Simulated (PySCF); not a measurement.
Correlation energy of F²⁺ (fluorine, charge +2)

[He] 2s1 2p4, high-spin 4P determinant (an excited configuration). Calculation: PySCF 2.14, in dyall-acv3z (15s9p4d2f, 76 functions); the spin-free X2C one-electron Hamiltonian (Gaussian nucleus). Frozen: nothing; 7 electrons correlated; the 5 highest virtual orbitals of each spin left out.

```json
{"level": "CCSD", "correlation energy (mhartree)": "-173.40"}
{"level": "(T)", "correlation energy (mhartree)": "-1.71"}
{"level": "CCSD(T)", "correlation energy (mhartree)": "-175.11"}
```

Diagnostics: T1 = 0.0028, D1 = 0.0067, largest double amplitude 0.044.

Cost of the coupled-cluster step: roughly 14 core-seconds, for 7 correlated electrons.
